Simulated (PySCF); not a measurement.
An unknown is described by computed data only.

Formula: C5H9ClOSi.

* Rotational structure: rotational constants A, B, C: 2.282, 0.777, 0.724 GHz [GFN2-xTB]
* Dipole: 2.37 D [CAM-B3LYP/def2-SVPD]
* Polarisability: 99.9 au [CAM-B3LYP/def2-SVPD]
* Triplet: lowest triplet excitation (Tamm–Dancoff): 3.82 eV [TDA CAM-B3LYP/def2-SVPD]
* UV, first state: lowest singlet excitation: 5.39 eV (230 nm, f = 0.010) [TDDFT CAM-B3LYP/def2-SVPD]
* 1H NMR: chemical shifts (computed TMS as zero) by class: 8.28 (1 H), 4.87 (1 H), 4.84 (1 H), 3.97 (1 H), 3.87 (1 H), 3.28 (1 H), 3.09 (1 H), 1.72 (1 H), 0.00 (1 H) ppm [GIAO PBE0/pcSseg-1]
* 13C NMR: chemical shifts (computed TMS as zero) by class: 140.6 (1 C), 126.5 (1 C), 65.6 (1 C), 31.9 (1 C), 21.5 (1 C) ppm [GIAO PBE0/pcSseg-1]

Gas-phase values; electronic properties from PySCF, density fitting. Levels stand in brackets. The structure is a single GFN2-xTB conformer in the gas phase; no vibrational or solvent corrections. NMR classes are plain means over equivalent atoms (diastereotopic ones count apart unless rotation or inversion swaps them), as if these changed places fast.

Problem. Give a SMILES that accounts for the data.

Solution. Numbering: `[OH:1][CH2:2][C@@H:3]1[CH:4]=[C:5]1[SiH2:6][CH2:7][Cl:8]`. Its formula, C5H9ClOSi, gives 2 degrees of unsaturation: 1 ring and 1 π bond in the structure found. 5 carbons fall into 5 classes; from least to most shielded: alkene CH carbon [C4] (140.6 ppm), fully substituted alkene carbon [C5] (126.5 ppm), carbinol carbon (C–OH) [C2] (65.6 ppm), sp3 C–Cl carbon [C7] (31.9 ppm), allylic carbon [C3] (21.5 ppm). Hydrogen classes from least to most shielded: 1 H on an alkene CH carbon, C4 (8.28 ppm), 1 H on an SiH2 silicon, Si6 (4.87 ppm), 1 H on an SiH2 silicon, Si6 (4.84 ppm), 1 H on a carbinol carbon (C–OH), C2 (3.97 ppm), 1 H on a carbinol carbon (C–OH), C2 (3.87 ppm), 1 H on an sp3 C–Cl carbon, C7 (3.28 ppm), 1 H on an sp3 C–Cl carbon, C7 (3.09 ppm), 1 H on an allylic carbon, C3 (1.72 ppm), 1 H on an alcohol oxygen, O1 (0.00 ppm). The optimised geometry has point group C1 and is an asymmetric top. Structure: `OC[C@@H]1C=C1[SiH2]CCl`. Computed isomers that give other values at the same levels: `C#C[Si@@H](Cl)[C@@H](C)OC` (13C chemical shifts (computed TMS as zero) by class: 105.4 (1 C), 87.7 (1 C), 77.9 (1 C), 59.7 (1 C), 16.7 (1 C) ppm); `CO[C@H]1C=C1[SiH2]CCl` (13C chemical shifts (computed TMS as zero) by class: 150.9 (1 C), 133.1 (1 C), 57.9 (1 C), 56.7 (1 C), 32.0 (1 C) ppm); `C[SiH2]/C=C(/Cl)C(C)=O` (13C chemical shifts (computed TMS as zero) by class: 202.5 (1 C), 160.6 (1 C), 148.4 (1 C), 30.7 (1 C), -7.1 (1 C) ppm). The assignments are read from this structure; whether some other isomer fits the data as well wasn't checked. The mirror image fits equally.

The values belong to the conformer `[OH:1][CH2:2][C@@H:3]1[CH:4]=[C:5]1[SiH2:6][CH2:7][Cl:8]`: O1–C2–C3–C4 52°, C4–C5–Si6–C7 15°, C5–Si6–C7–Cl8 -60°, H–O1–C2–C3 -53°.

Wall times with 17 atoms in the input: PBE0/pcSseg-1 NMR shielding (4 runs), 33 to 78 s each; TDDFT CAM-B3LYP/def2-SVPD, 2.5 min. They ran on one thread of Arm Neoverse N1 or Arm Neoverse V2. Each time covers all that its run computed. The hosts were shared with other jobs, which can slow a run.
